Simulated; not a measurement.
Reaction (ligand exchange at the Si–C bond): `C=C[Si](C)(N)O` + HCl → `C=C[Si](N)(O)Cl` + CH₄

Gas-phase electronic energies from the program, PBE0-D4/def2-TZVP geometries. CCSD(T)/CBS adds triple-zeta CCSD(T) − MP2 to the extrapolated MP2 energy (def2 sets, frozen cores). This one scheme is used for every species. Functionals use def2-TZVPP. Each species was taken in one conformer, which may not be the lowest.

`C=C[Si](C)(N)O`:

Cartesian coordinates in Å:
```
C -0.508 -2.032 -0.993
C -0.727 -1.357 0.132
Si 0.039 0.289 0.533
C 1.318 0.759 -0.737
N -1.070 1.604 0.624
O 0.667 0.064 2.044
H -0.986 -2.984 -1.205
H 0.169 -1.664 -1.760
H -1.412 -1.796 0.858
H 1.787 1.709 -0.471
H 2.102 0.001 -0.796
H 0.882 0.870 -1.734
H -1.894 1.531 1.200
H -1.268 2.139 -0.206
H 0.901 0.868 2.512
```

HCl:

```xyz
2

Cl   -0.124    0.153   -0.608
H     0.124   -0.153    0.608
```

`C=C[Si](N)(O)Cl`:

Cartesian coordinates in Å:
```
C 1.886 0.418 -0.163
C 1.038 -0.558 -0.479
Si -0.771 -0.481 -0.104
N -1.205 1.143 0.180
O -1.237 -1.387 1.178
Cl -1.760 -1.364 -1.679
H 2.948 0.355 -0.384
H 1.550 1.324 0.333
H 1.426 -1.447 -0.972
H -2.113 1.333 0.575
H -0.956 1.848 -0.496
H -0.806 -1.184 2.011
```

CH₄:

Cartesian coordinates in Å:
```
C 0.000 0.000 0.000
H 0.790 -0.367 -0.655
H -0.066 1.084 -0.083
H 0.227 -0.272 1.030
H -0.950 -0.446 -0.292
```

| level | ΔE (eV) |
| --- | --- |
| B2PLYP | -1.24 |
| HF/def2-TZVPP | -1.32 |

Question: What does CCSD(T)/CBS give? (Estimate.)

Answer: the program gave: -1.20 eV. The listed levels differ from it by -0.04, -0.12 eV.

Largest T1 diagnostic among the species: 0.011.

In def2-TZVPP, CCSD(T) changes the Hartree–Fock value by +0.14 eV (the triples alone add +0.00 eV) and MP2 changes it by +0.09 eV.

CCSD(T)/CBS has its own doubt, a few kJ/mol and more with outer-core shells, so smaller differences from it don't rank the levels.

Wall times of runs on species here (2 to 15 atoms): PBE0-D4/def2-TZVPP single point (4 runs), 0.2 to 16 s each on 2 threads, plus one NVIDIA H100 GPU for 2 of the runs; PBE0-D4/def2-TZVP vibrational analysis (2 runs), 1.5 to 1.7 s each on 2 threads; CCSD(T)/def2-TZVPP single point (4 runs), 0.25 to 20 s each on 2 threads, plus one NVIDIA H100 GPU for 2 of the runs; PBE0-D4/def2-TZVP relaxation (4 runs), 0.65 to 68 s each on 2 threads, plus one NVIDIA H100 GPU for 2 of the runs. The processor was AMD EPYC 7R13 (where recorded). Some hosts and some GPUs were shared with other jobs. The program was a development build.
